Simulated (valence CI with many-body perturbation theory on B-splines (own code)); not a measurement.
## Valence orbitals of Cf17+

Computed by valence CI with perturbative core correlation (CI+MBPT): three valence electrons over a frozen Dirac-Fock core [Xe] 4f14 5d10, a basis of 7 s, 7 p, 7 d, 7 f, 4 g, 2 h functions for each j, with the one-electron correlation potential Σ1, the two-electron term Σ2, the three-electron term Σ3, Breit, model QED; selected CI, second order for the rest, scaled by the run's own slope (own B-spline code, finite nucleus).

No measured spectrum was set against this ion. As an estimate, terms of the open shell hold to a few per cent of their energy, and close levels can change places; configurations with another count of f electrons can be misplaced by thousands of cm⁻¹.

These are the spectroscopic orbitals of the CI (the correlating ones are not listed), shaped by the core and the other valence electrons. h is the expectation value of the core's Dirac-Fock operator, without the valence repulsion; Σ1 is computed up to l = 3 at one energy for each symmetry, that of its lowest orbital but kept below the first core excitation, so for empty shells it is not the orbital's own correlation shift; Breit and QED include the response of the core.

| Orbital | h (hartree) | Σ1 (cm⁻¹) | Breit (cm⁻¹) | QED (cm⁻¹) | ⟨r⟩ (bohr) |
| --- | --- | --- | --- | --- | --- |
| 6s1/2 | -14.348 | -23587 | 2498 | 2403 | 1.105 |
| 7s1/2 | -8.7617 | -7446 | 1189 | 1106 | 1.798 |
| 8s1/2 | -5.9454 | -3419 | 622 | 584 | 2.671 |
| 6p1/2 | -13.189 | -23067 | 3922 | 277 | 1.157 |
| 7p1/2 | -8.1874 | -7274 | 1818 | 125 | 1.891 |
| 8p1/2 | -5.6191 | -3464 | 980 | 68.9 | 2.787 |
| 6p3/2 | -12.121 | -19896 | 1631 | 352 | 1.265 |
| 7p3/2 | -7.676 | -6698 | 799 | 170 | 2.022 |
| 8p3/2 | -5.3285 | -3265 | 532 | 96.0 | 2.943 |
| 6d3/2 | -10.389 | -14447 | 1055 | -122 | 1.396 |
| 7d3/2 | -6.7754 | -5627 | 545 | -60.5 | 2.214 |
| 8d3/2 | -4.7978 | -2951 | 322 | -35.2 | 3.192 |
| 6d5/2 | -10.205 | -13382 | 571 | -43.1 | 1.425 |
| 7d5/2 | -6.6803 | -5339 | 301 | -20.9 | 2.248 |
| 8d5/2 | -4.7416 | -2827 | 187 | -12.0 | 3.232 |
| 5f5/2 | -13.557 | -21540 | -177 | -352 | 0.8625 |
| 6f5/2 | -8.1522 | -8374 | 51.5 | -120 | 1.653 |
| 5f7/2 | -13.458 | -20533 | -780 | -267 | 0.8728 |
| 6f7/2 | -8.1062 | -8263 | -177 | -88.0 | 1.665 |
| 5g7/2 | -8.8434 |  | -514 | -76.4 | 1.172 |
| 5g9/2 | -8.8448 |  | -615 | -68.4 | 1.173 |

Among the shells of the start configuration 5f1 6s2, Σ1 is largest in size for 6s1/2, where it is 0.75 % of h.

Lowest root of each symmetry, sizes in configuration state functions:

```tsv
J	Parity	Roots	Reference	Variational	Second order	Change by selected CI (cm⁻¹)	Change by second order (cm⁻¹)
1/2	even	8	76	5483	12650	-3151	-1
3/2	even	13	129	9576	20706	-2084	-1
5/2	even	15	157	11639	28874	-1815	-1
7/2	even	12	152	11186	31048	-1772	-1
9/2	even	9	129	9847	28608	-1951	-1
11/2	even	5	91	7284	23571	-1747	-1
13/2	even	3	60	5048	14205	-1828	-1
1/2	odd	12	63	6014	11170	-2479	0
3/2	odd	23	114	10301	21813	-2432	-1
5/2	odd	26	137	12139	25285	-2422	-2
7/2	odd	27	137	12951	28114	-2449	-2
9/2	odd	22	114	11168	25317	-2162	0
11/2	odd	16	82	8944	23139	-2002	0
13/2	odd	9	48	6171	17355	-2174	-1
15/2	odd	5	25	3297	11906	-2429	-1
17/2	odd	1	8	1186	6116	-3320	-3
```

Cost: the run behind this needed 95 s of wall time on one thread of Intel Xeon at 2.3 GHz. The host was shared with other jobs, which can slow a run.
